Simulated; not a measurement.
The same group exchange along the group O, S, Se.

Computed with an electronic-structure code on PBE0-D4/def2-TZVP structures; ΔE is electronic, products minus reactants. CCSD(T)/CBS is the MP2 limit (def2-TZVPP, def2-QZVPP) plus CCSD(T) − MP2 in def2-TZVPP, frozen cores. This one scheme is used for every species. Functionals use def2-TZVPP. For Se outer-core shells are correlated without core-valence functions, which leaves a few kJ/mol of doubt a bond. Scalar relativity is left out up to krypton. Each species was taken in one conformer, which may not be the lowest.

| reaction | RPA@PBE/def2-TZVPP (eV) | CCSD(T)/def2-SVP (eV) | PBE-D4 (eV) | CCSD(T)/CBS(def2) (eV) |
| --- | --- | --- | --- | --- |
| dimethyl ether + `FBF` → `COB(F)F` + CH₄ | -2.13 | -2.31 | -2.17 | -2.25 |
| `CSC` + `FBF` → `CSB(F)F` + CH₄ | -1.13 | -1.29 | -1.23 | -1.16 |
| dimethyl selenide + `FBF` → `C[Se]B(F)F` + CH₄ | -1.00 | -1.15 | -1.12 | -1.05 |

Largest T1 diagnostic: 0.013, for `FBF`.

Wall-clock times of runs on species here: PBE0-D4/def2-TZVP vibrational analysis (8 runs), 1.7 s to 1.9 min each. They ran on 2 to 4 threads of AMD EPYC 7R13 or Arm Neoverse V1 (where recorded), plus one NVIDIA H100 GPU for one of the runs. Some shared hosts and GPUs; development build.
